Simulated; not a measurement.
Reactions of `CB[SiH2]N`.

Calculated with an electronic-structure code (gas phase, PBE0-D4/def2-TZVP geometries, no zero-point term in ΔE). CCSD(T)/CBS adds triple-zeta CCSD(T) − MP2 to the extrapolated MP2 energy (def2 sets, frozen cores). This one scheme is used for every species. Functionals use def2-TZVPP. Elements past krypton have def2 core potentials. For I, Te outer-core shells are correlated without core-valence functions, which leaves a few kJ/mol of doubt a bond. One conformer a species, not always the lowest.

```
                                                               reaction  B2PLYP (eV)  CCSD(T)/CBS(def2) (eV)
        `CB[SiH2]N` + `N[Si](O)(Cl)Cl` → `N[SiH2]O[Si](N)(Cl)Cl` + `BC`        -1.63                   -1.62
                                   `CB[SiH2]N` + HI → `N[SiH2]I` + `BC`        -1.28                   -1.28
                          `CB[SiH2]N` + `CC#CC` → `CBCC#CC` + `N[SiH3]`        -0.30                   -0.31
                                   `CB[SiH2]N` + HI → `CBI` + `N[SiH3]`        -1.11                   -1.10
                `CB[SiH2]N` + `N[SiH](F)S` → `N[SiH2]S[SiH](N)F` + `BC`        -0.99                   -1.03
                                  `CB[SiH2]N` + H–F → `N[SiH2]F` + `BC`        -1.97                   -1.85
`CB[SiH2]N` + `O[SiH](F)S[SiH2]Cl` → `CO[SiH](F)S[SiH2]Cl` + `B[SiH2]N`         1.08                    1.10
                 `CB[SiH2]N` + `[AlH2][SH]` → `N[SiH2][S][AlH2]` + `BC`        -1.00                   -1.02
                             `CB[SiH2]N` + H₂Te → `CB[TeH]` + `N[SiH3]`        -1.07                   -1.09
                    `CB[SiH2]N` + `COB(F)Cl` → `CCOB(F)Cl` + `B[SiH2]N`         0.38                    0.36
```

Largest T1 diagnostic: 0.013, for `CB[TeH]`.

Wall times of runs on species here (2 to 15 atoms): PBE0-D4/def2-TZVPP single point (23 runs), 0.15 to 8.5 s each on 2 to 4 threads, plus one NVIDIA H100 GPU for 4 of the runs; PBE0-D4/def2-TZVP vibrational analysis (17 runs), 1.2 s to 3.6 min each on 2 to 4 threads. They ran on various AMD EPYC, Arm Neoverse and Intel Xeon processors (where recorded). Some hosts and some GPUs were shared with other jobs. The program was a development build.
